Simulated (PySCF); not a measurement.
Symmetry of computed structures. Level of theory: PySCF 2.14.0, PBE0-D3(BJ)/def2-SVP geometry optimisation, gas phase. The symmetry is that of the one conformer found, every atom within 0.08 Å of its image; none is proved a minimum here.

Question: What symmetry has `[Cl:1][c:2]1[cH:3][n:4][n:5][nH:6]1`?

Answer: Cs; near-prolate asymmetric top; symmetry number 1; 2 operations, which sort the 8 atoms into 8 sets; dipole 3.46 D, in the ab plane, which is the mirror; heavy atoms equivalent by symmetry: none.

Question: Point group, rotor type and polarity of `[F:1]/[CH:2]=[CH:3]\[CH:4]=[C:5](/[F:6])[C:7]([F:8])=[C:9]([F:10])[F:11]` with C2–C3–C4–C5 180°, C4–C5–C7–F8 0°?

Answer: Cs; near-prolate asymmetric top; symmetry number 1; 2 operations, which sort the 14 atoms into 14 sets; dipole 1.26 D, in the ab plane, which is the mirror; A, B, C = 2627, 472.7, 400.6 MHz; heavy atoms equivalent by symmetry: none.

Question: `[CH3:1][C@:2]12[CH2:3][C@@H:4]([NH:5][CH:6]=[O:7])[C@H:8]([CH2:9]1)[CH2:10]2` with C3–C4–N5–C6 -126°, C4–N5–C6–O7 1°: symmetry, top, dipole?

Answer: C1; near-prolate asymmetric top; symmetry number 1; this conformer is chiral (no improper operation); dipole 3.94 D; A, B, C = 3394, 764.2, 743.9 MHz.

Question: Point group, rotor type and polarity of Cu(IH)H (`[H][Cu]<-[c-]1[nH]cc[nH+]1`)?

Answer: C2v; near-prolate asymmetric top; symmetry number 2; 4 operations, which sort the 11 atoms into 7 sets; dipole 8.58 D, along a, the twofold axis; A, B, C = 9314, 1318, 1154 MHz.

Run times: 4 timed runs behind this (PBE0-D3(BJ)/def2-SVP geometry optimisation; inputs of 8 to 23 atoms) took 31 s to 3 min of wall time each, on one thread of various Arm Neoverse and Intel Xeon processors. The hosts were shared with other jobs.
